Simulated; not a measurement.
All-electron atom: the californium ion Cf4+ in [Xe] 4f14 5d10 5f9 6s1 6p6 (not the ground configuration). Method: scalar-relativistic Kohn-Sham, PBEsol, spin-polarised, spherical densities, finite nucleus; open shells are filled with parallel spins first (spin-orbit coupling, left out, can overturn this in heavy ions); Fermi nuclear charge, rms radius 5.84 fm (estimated from 0.836 A^(1/3) + 0.57 fm); computed with a radial shooting solver on a logarithmic mesh with Libxc functionals.

Unscreened Slater integrals over Kohn-Sham orbitals (hartree). They are taken over the spin-up orbitals.

F0(5f,5f): 0.83660
F2(5f,5f): 0.41961
F4(5f,5f): 0.27511
F6(5f,5f): 0.20236
F0(5f,6p): 0.65962
F2(5f,6p): 0.29185
G2(5f,6p): 0.18355
G4(5f,6p): 0.13788
F0(5f,6s): 0.75438
G3(5f,6s): 0.23352
F0(5f,5d): 0.96145
F2(5f,5d): 0.46487
F4(5f,5d): 0.30216
G1(5f,5d): 0.55895
G3(5f,5d): 0.34652
G5(5f,5d): 0.24776
F0(6p,6p): 0.58209
F2(6p,6p): 0.32053
F0(6p,6s): 0.63275
G1(6p,6s): 0.39317
F0(6p,5d): 0.70706
F2(6p,5d): 0.23860
G1(6p,5d): 0.068599
G3(6p,5d): 0.066296
F0(6s,6s): 0.70760
F0(6s,5d): 0.83053
G2(6s,5d): 0.14410
F0(5d,5d): 1.1637
F2(5d,5d): 0.61581
F4(5d,5d): 0.42030

Derived for the open shells (J is the average intra-shell exchange parameter used in DFT+U). 5f: F4/F2 = 0.656, F6/F2 = 0.482, J = (286 F2 + 195 F4 + 250 F6)/6435 = 0.03485 hartree.

Timing: the calculation behind this took 0.33 s on one thread (processor not recorded).
